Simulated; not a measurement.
Results of a calculation; reference values are marked as such.
Species: Th6+. Configuration: [Hg] 6p3 7s1 (not the ground configuration).

Level of theory: Dirac Kohn-Sham, PBE, spin-unpolarised, spherical densities, point nucleus; open shells fill j = l - 1/2 first (a radial shooting solver on a logarithmic mesh with Libxc functionals).

Energy parts (hartree):
total: -26528.2806
kinetic: 32182.0438
electron-nucleus: -67971.3694
Hartree: 9718.3221
exchange-correlation: -457.2771

Orbitals (lengths in bohr, moments of r in powers of bohr):
orbital  occ.  eigenvalue (hartree)      <r^2>
1s1/2       2             -4038.199  0.0002780
2s1/2       2             -749.9877   0.004113
2p1/2       2             -722.5832   0.002849
2p3/2       4             -596.3512   0.004017
3s1/2       2             -189.7750    0.02660
3p1/2       2             -177.3690    0.02396
3p3/2       4             -148.4543    0.03013
3d3/2       4             -128.7266    0.02268
3d5/2       6             -122.7969    0.02432
4s1/2       2             -49.54847     0.1241
4p1/2       2             -44.00531     0.1243
4p3/2       4             -36.55164     0.1524
4d3/2       4             -27.69824     0.1529
4d5/2       6             -26.32019     0.1620
4f5/2       6             -14.70898     0.1587
4f7/2       8             -14.35750     0.1633
5s1/2       2             -12.79828     0.5432
5p1/2       2             -10.68835     0.5943
5p3/2       4              -8.97378     0.7280
5d3/2       4              -5.88452     0.9314
5d5/2       6              -5.62940     0.9871
6s1/2       2              -3.94649      2.402
6p1/2       2              -3.28437      2.850
6p3/2       1              -2.92518      3.437
6d3/2       0              -2.04441      5.139
6d5/2       0              -1.99699      5.378
7s1/2       1              -1.79524      8.754
7p1/2       0              -1.55880      10.46
7p3/2       0              -1.44476      12.03

The highest occupied level is 7s1/2 at -48.851 eV. The configuration is held as typed, so some empty levels lie below it. The density falls to 0.001 e/bohr^3 at r = 3.91 bohr. Summed over all electrons, <r^2> = 42.97 bohr^2, which gives a Langevin (diamagnetic) susceptibility term of -34 x 10^-6 cm^3/mol.

Timing: the run behind this took 0.19 s (wall time) on one thread (processor not recorded).
